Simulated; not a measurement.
Calculated with an electronic-structure code (gas phase, PBE0-D4/def2-TZVP geometries, no zero-point term in ΔE). CCSD(T)/CBS is the MP2 limit (def2-TZVPP, def2-QZVPP) plus CCSD(T) − MP2 in def2-TZVPP, frozen cores. This one scheme is used for every species. DFT in def2-TZVPP. Each species was taken in one conformer, which may not be the lowest.

`CB[SiH](F)F` + `O[SiH](O)F` → `CBO[SiH](O)F` + `F[SiH2]F`  (cleavage of the B–Si bond)

**Question.** Is it downhill or uphill in electronic energy at CCSD(T)/CBS, and by how much? (Best estimate.)

**Answer.** The calculation gave: Downhill: ΔE = -166.0 kJ/mol.

**Question.** What do these levels give: ωB97X-V, r2SCAN, MP2/def2-TZVPP, CCSD(T)/def2-TZVPP, HF/def2-QZVPP, MP2/def2-QZVPP? (Best estimate.)

**Answer.** The program gave: ωB97X-V -162.2, r2SCAN -163.5, MP2/def2-TZVPP -173.7, CCSD(T)/def2-TZVPP -168.7, HF/def2-QZVPP -182.5, MP2/def2-QZVPP -172.8 kJ/mol.

Largest T1 diagnostic among the species: 0.012.

In def2-TZVPP, CCSD(T) changes the Hartree–Fock value by +12.0 kJ/mol (the triples alone add +0.3 kJ/mol) and MP2 changes it by +7.0 kJ/mol. From PBE to PBE0 (25 % exact exchange), in def2-TZVPP and without D4, ΔE moves by −4.4 kJ/mol.

Wall-clock times of runs on species here: CCSD(T)/def2-TZVPP single point (4 runs), 1.7 s to 2.4 min each. They ran on 2 to 4 threads of various AMD EPYC and Arm Neoverse processors (where recorded), plus one NVIDIA H100 GPU for one of the runs. Some shared hosts and GPUs; development build.
